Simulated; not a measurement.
Ionisation ladder of rhodium, from Rh XXIII to Rh XLIV. Each ion is in the ground configuration listed by NIST, and IE = E(next ion) - E(this ion). Calculated with a radial shooting solver on a logarithmic mesh with Libxc functionals: Dirac Kohn-Sham, exchange-only PBE, spin-unpolarised, spherical densities, finite nucleus; open shells fill j = l - 1/2 first; Fermi nuclear charge, rms radius 4.4945 fm.

species     configuration  E (hartree)  IE, Delta-SCF (eV)  -e(HOMO) (eV)   HOMO  <r> HOMO (bohr)  IE, NIST (eV)       kind  error (eV)
Rh XXIII         [Ar] 3d5  -4514.45108              1054.1         1020.6  3d5/2            0.333           1061     theory        -6.9
Rh XXIV          [Ar] 3d4  -4475.71328              1128.8         1094.3  3d3/2            0.325           1131     theory        -2.2
Rh XXV           [Ar] 3d3  -4434.22968              1198.8         1163.6  3d3/2            0.320           1202     theory        -3.2
Rh XXVI          [Ar] 3d2  -4390.17360              1270.3         1234.3  3d3/2            0.315           1274     theory        -3.7
Rh XXVII         [Ar] 3d1  -4343.49090              1343.2         1306.5  3d3/2            0.311           1344     theory        -0.8
Rh XXVIII            [Ar]  -4294.12882              1545.8         1512.9  3p3/2            0.347           1544  semi-emp.        +1.8
Rh XXIX      [Ne] 3s2 3p5  -4237.32223              1612.1         1578.8  3p3/2            0.344           1605  semi-emp.        +7.2
Rh XXX       [Ne] 3s2 3p4  -4178.07950              1679.0         1645.4  3p3/2            0.341           1678  semi-emp.        +1.4
Rh XXXI      [Ne] 3s2 3p3  -4116.37722              1746.5         1712.7  3p3/2            0.338           1763  semi-emp.       -16.5
Rh XXXII     [Ne] 3s2 3p2  -4052.19495              1851.1         1816.3  3p1/2            0.328           1851  semi-emp.        +0.1
Rh XXXIII    [Ne] 3s2 3p1  -3984.16796              1920.9         1886.0  3p1/2            0.325           1903  semi-emp.       +17.9
Rh XXXIV         [Ne] 3s2  -3913.57675              2065.4         2032.4  3s1/2            0.338           2063  semi-emp.        +2.4
Rh XXXV          [Ne] 3s1  -3837.67419              2131.7         2098.4  3s1/2            0.336         2129.2  semi-emp.        +2.5
Rh XXXVI             [Ne]  -3759.33413              5018.0         4923.4  2p3/2            0.122           5018  semi-emp.        0.0
Rh XXXVII    [He] 2s2 2p5  -3574.92783              5208.6         5112.9  2p3/2            0.121           5203  semi-emp.        +5.6
Rh XXXVIII   [He] 2s2 2p4  -3383.51411              5401.4         5304.7  2p3/2            0.120           5406  semi-emp.        -4.6
Rh XXXIX     [He] 2s2 2p3  -3185.01614              5596.0         5498.4  2p3/2            0.119           5600  semi-emp.        -4.0
Rh XL        [He] 2s2 2p2  -2979.36702              5961.1         5859.1  2p1/2            0.113           5940  semi-emp.       +21.1
Rh XLI       [He] 2s2 2p1  -2760.30142              6165.7         6063.3  2p1/2            0.112           6161  semi-emp.        +4.7
Rh XLII          [He] 2s2  -2533.71643              6459.3         6375.8  2s1/2            0.133           6444  semi-emp.       +15.3
Rh XLIII         [He] 2s1  -2296.34282              6622.0         6541.9  2s1/2            0.132         6623.3     theory        -1.3
Rh XLIV              [He]  -2052.98841               27601          27248  1s1/2           0.0324        27487.0     theory      +114.4

Reference values: NIST Atomic Spectra Database (exp. = measured, semi-emp. = semi-empirical, theory = theoretical value adopted there). Errors are taken from the NIST values before rounding. The ionisation energy per charge of the ion left behind rises most, in proportion, at Rh XLIV ([He]), from 154.00 to 627.30 eV. Against the entries that are not theoretical the mean signed error is +0.1 % and the largest +0.9 %. Spin polarisation and multiplet splitting are left out, so open shells lie too high by an amount that depends on their filling.

Beside tabulated values, note that spin-unpolarised runs miss the spin-polarisation part of the exchange energy of open shells.

Run times: 23 timed runs behind this took 0.01 to 0.06 s of wall time each (median 0.04 s), on one thread (processor not recorded).
